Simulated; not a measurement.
All-electron atom: the molybdenum ion Mo4+ in [Kr] 4d2 (the NIST ground configuration).

All-electron calculation, Dirac Kohn-Sham, LDA (Slater exchange, Perdew-Wang correlation), spin-unpolarised, spherical densities, finite nucleus; open shells are shared between the two j in proportion to 2j + 1; Fermi nuclear charge, rms radius 4.4091 fm. Program: a radial shooting solver on a logarithmic mesh with Libxc functionals.

Energy parts (hartree):
total: -4041.65378
kinetic: 4189.78543
electron-nucleus: -9701.94553
Hartree: 1588.43967
exchange-correlation: -117.93337

Orbitals (lengths in bohr, moments of r in powers of bohr; r(90%) holds 90 % of the orbital's charge):
| orbital | occ. | eigenvalue (hartree) | <r^2> | r(90%) |
|---|---|---|---|---|
| 1s1/2 | 2 | -728.8815 | 0.001672 | 0.0631 |
| 2s1/2 | 2 | -104.5082 | 0.02785 | 0.238 |
| 2p1/2 | 2 | -96.35483 | 0.02101 | 0.214 |
| 2p3/2 | 4 | -92.44572 | 0.02238 | 0.220 |
| 3s1/2 | 2 | -19.25492 | 0.2114 | 0.635 |
| 3p1/2 | 2 | -16.15060 | 0.2092 | 0.641 |
| 3p3/2 | 4 | -15.50564 | 0.2196 | 0.657 |
| 3d3/2 | 4 | -9.99712 | 0.2054 | 0.661 |
| 3d5/2 | 6 | -9.87477 | 0.2087 | 0.666 |
| 4s1/2 | 2 | -4.09062 | 1.335 | 1.58 |
| 4p1/2 | 2 | -3.18242 | 1.573 | 1.73 |
| 4p3/2 | 4 | -3.08272 | 1.645 | 1.77 |
| 4d3/2 | 0.8 | -1.71549 | 2.658 | 2.30 |
| 4d5/2 | 1.2 | -1.70342 | 2.692 | 2.32 |
| 5s1/2 | 0 | -1.34973 | 6.952 | 3.54 |
| 5p1/2 | 0 | -1.10094 | 8.719 | 3.98 |
| 5p3/2 | 0 | -1.08076 | 9.011 | 4.04 |
| 5d3/2 | 0 | -0.71806 | 15.28 | 5.29 |
| 5d5/2 | 0 | -0.71528 | 15.40 | 5.31 |
| 4f5/2 | 0 | -0.66891 | 9.950 | 4.51 |
| 4f7/2 | 0 | -0.66875 | 9.959 | 4.51 |

The highest occupied level is 4d5/2 at -46.352 eV. The density falls to 0.001 e/bohr^3 at r = 3.03 bohr. The electron density at the nucleus is 9.046e+04 e/bohr^3.

The run behind this took 0.12 s on one thread (processor not recorded).
